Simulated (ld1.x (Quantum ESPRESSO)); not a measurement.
## Scattering properties, TM semilocal potential for Fe

```json
{
  "Element": "Fe",
  "Generator": "ld1.x (Quantum ESPRESSO) 7.5",
  "Type": "norm-conserving Troullier–Martins (semilocal form)",
  "Functional": "PBEsol",
  "Relativity": "scalar-relativistic",
  "Frozen core": "[Ar]",
  "Valence charge": "8",
  "Reference configuration": "3d6 4s0 4p0 (charge +2)",
  "Partial waves": "4s (bound, empty): rc 2.30 bohr; 4p (bound, empty): rc 1.92 bohr; 3d (bound): rc 1.45 bohr",
  "Local potential": "the d channel",
  "Core correction": "none"
}
```

The phase is arctan(r·u′/u) with u = r·R(r), unwrapped; energies in Ry, scanned from -4 to 5 Ry. A pole is an energy at which the radial function vanishes at the test radius. The pseudo phase is shifted by a multiple of π to meet the all-electron one at the reference energy, and phase errors are pseudo minus all-electron; the curves can meet again beyond the range given. Levels narrower than the energy grid can be missing from the lists of poles.

| channel | radius (bohr) | reference energy (Ry) | poles, all-electron | poles, pseudo | unbroken range about the reference energy with phases within 0.05 rad | phase error 1 Ry above the reference energy (rad) |
| --- | --- | --- | --- | --- | --- | --- |
| s | 2.49 | -1.47 | 0.54 | 0.42 | below 1.7 | -0.006 |
| p | 2.49 | -1.03 | 1.59 | 1.04 | below 0.7 | -0.028 |
| d | 2.49 | -1.89 | -1.75, 3.37 | -1.75, 3.80 | below 0.0 | +0.007 |

Phases in the d channel:

```json
{"E (Ry)": "-4.00", "all-electron": "1.335", "pseudo": "1.336"}
{"E (Ry)": "-3.52", "all-electron": "1.311", "pseudo": "1.311"}
{"E (Ry)": "-3.04", "all-electron": "1.273", "pseudo": "1.274"}
{"E (Ry)": "-2.56", "all-electron": "1.198", "pseudo": "1.199"}
{"E (Ry)": "-2.08", "all-electron": "0.701", "pseudo": "0.705"}
{"E (Ry)": "-1.60", "all-electron": "-1.705", "pseudo": "-1.703"}
{"E (Ry)": "-1.12", "all-electron": "-1.868", "pseudo": "-1.863"}
{"E (Ry)": "-0.64", "all-electron": "-1.996", "pseudo": "-1.985"}
{"E (Ry)": "-0.16", "all-electron": "-2.204", "pseudo": "-2.172"}
{"E (Ry)": "0.32", "all-electron": "-2.698", "pseudo": "-2.585"}
{"E (Ry)": "0.80", "all-electron": "-3.659", "pseudo": "-3.464"}
{"E (Ry)": "1.28", "all-electron": "-4.232", "pseudo": "-4.129"}
{"E (Ry)": "1.76", "all-electron": "-4.460", "pseudo": "-4.400"}
{"E (Ry)": "2.24", "all-electron": "-4.574", "pseudo": "-4.531"}
{"E (Ry)": "2.72", "all-electron": "-4.645", "pseudo": "-4.609"}
{"E (Ry)": "3.20", "all-electron": "-4.697", "pseudo": "-4.662"}
{"E (Ry)": "3.68", "all-electron": "-4.739", "pseudo": "-4.703"}
{"E (Ry)": "4.16", "all-electron": "-4.779", "pseudo": "-4.738"}
{"E (Ry)": "4.64", "all-electron": "-4.819", "pseudo": "-4.770"}
```

The calculation behind this needed 2 s of wall time on one thread (processor not recorded).
